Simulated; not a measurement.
Input (B3LYP-D3(BJ)/def2-TZVP):

Input:
```yaml
crystal:
  periodic: [false, false, false]
  atoms:
    - {symbol: C, position_ang: [-2.44717210, -0.60534963, -0.19695426]}
    - {symbol: C, position_ang: [-1.24298008, 0.10131107, 0.41243214]}
    - {symbol: C, position_ang: [0.01751785, -0.13441908, -0.41250286]}
    - {symbol: C, position_ang: [1.26103440, 0.51819223, 0.24913617]}
    - {symbol: C, position_ang: [2.44332113, 0.42008365, -0.61656818]}
    - {symbol: O, position_ang: [1.44095358, -0.09595166, 1.50918433]}
    - {symbol: H, position_ang: [-2.27978386, -1.67922537, -0.23821024]}
    - {symbol: H, position_ang: [-3.33773812, -0.41971441, 0.39881563]}
    - {symbol: H, position_ang: [-2.62969638, -0.24825676, -1.20860782]}
    - {symbol: H, position_ang: [-1.07012243, -0.26561598, 1.42453081]}
    - {symbol: H, position_ang: [-1.44002941, 1.17422262, 0.47221315]}
    - {symbol: H, position_ang: [-0.10150481, 0.27850920, -1.41518738]}
    - {symbol: H, position_ang: [0.20910109, -1.20496392, -0.49544391]}
    - {symbol: H, position_ang: [1.00880296, 1.58780134, 0.40323285]}
    - {symbol: H, position_ang: [2.48723662, 0.98499390, -1.52585365]}
    - {symbol: H, position_ang: [3.20148214, -0.31448992, -0.42464960]}
    - {symbol: H, position_ang: [2.36366383, -0.00472153, 1.76771952]}
basis:
  gaussian:
    orbitals: def2-TZVP
hamiltonian:
  xc: b3lyp
  dispersion: d3bj
magnetization: {spin_polarized: true, initial_magnetization: 1}
relax: {f_tol: 0.002, max_steps: 150}
```

End of the output:

```
Atom 3 at     1.264952     0.526395     0.215775 Å, force     0.000410     0.000287    -0.000419 eV/Å
Atom 4 at     2.468946     0.386338    -0.638840 Å, force    -0.000368     0.000159    -0.000717 eV/Å
Atom 5 at     1.467098    -0.084630     1.498775 Å, force    -0.001350    -0.000292     0.001048 eV/Å
Atom 6 at    -2.306433    -1.689908    -0.277220 Å, force    -0.000206     0.000094    -0.000137 eV/Å
Atom 7 at    -3.356376    -0.447833     0.404685 Å, force     0.000181     0.000149     0.000101 eV/Å
Atom 8 at    -2.655415    -0.228218    -1.199676 Å, force    -0.000100     0.000117    -0.000139 eV/Å
Atom 9 at    -1.078433    -0.313207     1.437964 Å, force    -0.000499    -0.000047     0.000405 eV/Å
Atom 10 at    -1.432165     1.141755     0.529379 Å, force     0.000363    -0.000019    -0.000128 eV/Å
Atom 11 at    -0.116251     0.258989    -1.403373 Å, force     0.000440     0.000190    -0.000236 eV/Å
Atom 12 at     0.235637    -1.208865    -0.500805 Å, force    -0.000396     0.000228     0.000263 eV/Å
Atom 13 at     1.038210     1.594276     0.352232 Å, force    -0.000067     0.000030     0.000204 eV/Å
Atom 14 at     2.727594     1.141781    -1.367942 Å, force    -0.000077    -0.000263     0.000452 eV/Å
Atom 15 at     3.007562    -0.552606    -0.645788 Å, force     0.000146     0.000175    -0.000108 eV/Å
Atom 16 at     2.294899     0.251641     1.859115 Å, force     0.000490     0.000091    -0.000753 eV/Å
Dipole moment:     0.143522     0.190879    -0.128609 e Å
```
